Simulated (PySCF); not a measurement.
C₆H₄FS₂ (charge +1).
Cartesian coordinates in Å at the GFN2-xTB level; atoms count from 1:
```xyz
13
C6H4FS2 angstrom
C      3.1806   -0.0806   -0.0133
C      1.7584   -0.0107    0.0187
C      0.5497    0.0485    0.0436
C     -0.8409    0.1001    0.0569
S     -1.7051    1.3896    0.8516
C     -3.2352    0.8119    0.4669
S     -3.3735   -0.6044   -0.4230
C     -1.6621   -0.8262   -0.5362
F     -1.2163   -1.8781   -1.1891
H      3.6023    0.4582    0.8345
H      3.5028   -1.1213    0.0195
H      3.5489    0.3695   -0.9362
H     -4.1140    1.3441    0.7884
```

NICS is the negative of the GIAO shielding at a point without a nucleus: at the ring centre (0) and 1 Å above and below it (1); zz is the component along the ring normal. Level: GIAO PBE0/pcSseg-1 (PySCF, non-relativistic, gas phase) on the GFN2-xTB geometry, one conformer.

Ring bond lengths (Å), with Mayer bond orders in brackets: C4–S5 1.744 (1.15), S5–C6 1.680 (1.32), C6–S7 1.678 (1.31), S7–C8 1.729 (1.17), C8–C4 1.373 (1.45).

Question: What do the NICS probes read (ppm)?

Answer: 
| ring | type | NICS(0) | NICS(1), two faces | NICS(1)zz, two faces | rms pucker (Å) | centre to ring atoms, mean (Å) |
| --- | --- | --- | --- | --- | --- | --- |
| C4–S5–C6–S7–C8 | 5-membered ring with 2 S; formal bonds all aromatic | -12.4 | -10.5 / -10.5 | -20.7 / -20.7 | 0.00 | 1.39 |

Question: What can be read from them?

Answer: 
- C4–S5–C6–S7–C8: mean NICS(1)zz -20.7 ppm, shielded. For a flat ring without four-coordinate atoms the NICS criterion counts such a value as aromatic.

Question: What does the geometric index give? HOMA = 1 − mean of α(R − Ropt)² over the ring bonds, with Krygowski's 1993 parameters (CC: Ropt 1.388 Å, α 257.7 Å⁻²; CS: Ropt 1.677 Å, α 94.09 Å⁻²).

Answer: 
- C4–S5–C6–S7–C8: HOMA 0.85; the largest term is that of C4–S5, α(R − Ropt)² = 0.42. The geometric and the magnetic index point the same way.

On Arm Neoverse N1, one thread, on a shared host, this took 47 s of wall time and 0.86 GiB of memory at its peak. This is the whole shielding run at PBE0/pcSseg-1, SCF included.
